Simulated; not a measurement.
Reaction (silylene formation by 1,1-elimination): `O[SiH2]C=S` → `C=S` + `O[SiH]`

Gas-phase electronic energies from the program, PBE0-D4/def2-TZVP geometries. CCSD(T)/CBS adds triple-zeta CCSD(T) − MP2 to the extrapolated MP2 energy (def2 sets, frozen cores). This one scheme is used for every species. Functionals use def2-TZVPP. HSE06 is defined as in plane-wave codes. Each species was taken in one conformer, which may not be the lowest.

`O[SiH2]C=S`:

Cartesian coordinates in Å:
```
O -0.141 -0.926 1.448
Si -0.646 -0.482 -0.041
C 0.555 0.820 -0.687
S 1.806 1.287 0.220
H 0.659 -0.453 1.718
H -2.007 0.113 -0.002
H -0.648 -1.630 -0.984
H 0.422 1.271 -1.674
```

`C=S`:

```xyz
4

C    -0.041    0.053    0.087
S     0.554   -0.721   -1.181
H    -0.320   -0.465    1.005
H    -0.194    1.133    0.089
```

`O[SiH]`:

```xyz
4

O    -0.032    0.372    0.681
Si    0.017   -0.708   -0.574
H    -0.095   -0.035    1.549
H     0.110    0.372   -1.656
```

```
             level  ΔE (kJ/mol)  difference from CCSD(T)/CBS
       LDA (SPW92)        224.2                         28.2
            PBE-D4        195.0                         -1.0
         revPBE-D4        191.7                         -4.3
        r2SCAN0-D4        217.9                         21.9
          BHLYP-D4        203.3                          7.3
           ωB97X-V        202.6                          6.6
           ωB97M-V        188.6                         -7.4
            r2SCAN        211.9                         15.9
             HSE06        198.7                          2.7
RPA@PBE/def2-TZVPP        167.4                        -28.6
      MP2/def2-SVP        193.9                         -2.1
     CCSD/def2-SVP        172.0                        -24.0
SCS-MP2/def2-TZVPP        194.5                         -1.5
   CCSD/def2-TZVPP        185.2                        -10.8
    MP2/def2-QZVPP        210.8                         14.8
SCS-MP2/def2-QZVPP        199.1                          3.1
       CCSD(T)/CBS        196.0                            0
```

Largest T1 diagnostic among the species: 0.016.

From r2SCAN to r2SCAN0 (25 % exact exchange), in def2-TZVPP and without D4, ΔE moves by +3.3 kJ/mol. The D4 term adds +15.1 kJ/mol with B3LYP and +8.0 kJ/mol with PBE0; it sums over pairs of atoms, weighted by their polarisabilities, and B3LYP, whose exchange is more repulsive, gets the larger term. Leaving LDA and LC-ωPBE aside and taking each functional with its dispersion term where it has one, the values, not all of them listed here, spread over 39.9 kJ/mol, from BLYP-D4 to r2SCAN0-D4. LDA lies +38.5 kJ/mol from PBE without D4.

B3LYP here is the variant with VWN-RPA as its local correlation; programs differ in this.

CCSD(T)/CBS has its own doubt, a few kJ/mol and more with outer-core shells, so smaller differences from it don't rank the levels.

Wall times of runs on species here (4 to 8 atoms): CCSD(T)/def2-SVP single point (3 runs), 0.2 to 3.6 s each on 2 to 4 threads; BHLYP-D4/def2-TZVPP single point (3 runs), 0.35 to 3.7 s each on 2 to 4 threads; LC-wPBE/def2-TZVPP single point (3 runs), 0.4 to 3.4 s each on 2 to 4 threads; wB97X-V/def2-TZVPP single point (3 runs), 0.95 to 11 s each on 2 to 4 threads; PBE0-D4/def2-TZVP relaxation (3 runs), 2.1 to 33 s each on 2 to 4 threads; MP2/def2-QZVPP single point, 30 s on 2 threads. They ran on Arm Neoverse V1 or Arm Neoverse V2. The hosts were shared, and the program was a development build.
